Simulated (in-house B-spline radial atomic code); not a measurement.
Radial electron density of the americium ion Am⁺, [Rn] 5f7 7s1. Level of theory: scalar-relativistic (X2C) BHandHLYP, spin-polarised, spherical fractional occupations, exact exchange averaged over the configuration, Fermi nucleus of rms radius 5.9048 fm; calculated with a radial B-spline atomic code at the basis-set limit.

One-electron X2C: radii and densities carry no picture-change correction, so inner-shell <1/r> comes out high (for 1s by about 2 % at Z = 33, 5 % at 54, 10 % at 75, 30 % at 118) and <r> low.

Columns: r (bohr), 4πr²n(r) (electrons per bohr), bar.

```
0.000211     7.73 ##
0.000266    10.28 ##
0.000337    13.61 ###
0.000426    17.82 ####
0.000539     23.2 #####
0.000682    29.97 #######
0.000862    38.35 #########
 0.00109    48.62 ###########
 0.00138       61 ##############
 0.00175    75.52 ##################
 0.00221    91.47 #####################
 0.00279    108.3 #########################
 0.00353    124.8 #############################
 0.00447    138.8 #################################
 0.00565    147.7 ###################################
 0.00715    149.5 ###################################
 0.00904    143.4 ##################################
  0.0114    132.2 ###############################
  0.0145    122.1 #############################
  0.0183    122.8 #############################
  0.0231    139.6 #################################
  0.0293    167.8 #######################################
   0.037    187.6 ############################################
  0.0469    181.5 ###########################################
  0.0593      157 #####################################
   0.075    148.7 ###################################
  0.0948    170.4 ########################################
    0.12    180.8 ##########################################
   0.152    145.3 ##################################
   0.192    113.4 ###########################
   0.243    126.2 ##############################
   0.307    128.2 ##############################
   0.388    85.38 ####################
   0.491    50.06 ############
   0.621    43.45 ##########
   0.786     36.1 ########
   0.994    23.53 ######
    1.26    15.35 ####
    1.59    10.15 ##
    2.01    5.401 #
    2.55    2.186 #
    3.22   0.8487 
    4.07   0.3745 
    5.15   0.1455 
    6.52  0.03555 
    8.24 0.004554 
    10.4 0.0002608 
    13.2 4.857e-06
```

On this grid the curve has 4 maxima, near 0.00715, 0.037, 0.12, 0.307 bohr.

The 5f up radial function P(r) = rR(r), positive near the nucleus:

| r (bohr) | P |
| --- | --- |
| 0.0183 | 0.001319 |
| 0.0293 | 0.006375 |
| 0.0469 | 0.02734 |
| 0.075 | 0.0971 |
| 0.12 | 0.2602 |
| 0.192 | 0.4506 |
| 0.307 | 0.3406 |
| 0.491 | -0.2805 |
| 0.786 | -0.877 |
| 1.26 | -0.842 |
| 2.01 | -0.4584 |
| 3.22 | -0.1582 |
| 5.15 | -0.03064 |
| 8.24 | -0.002147 |

Time and hardware: the run behind this took 1.5 s of wall time on one thread (processor not recorded).
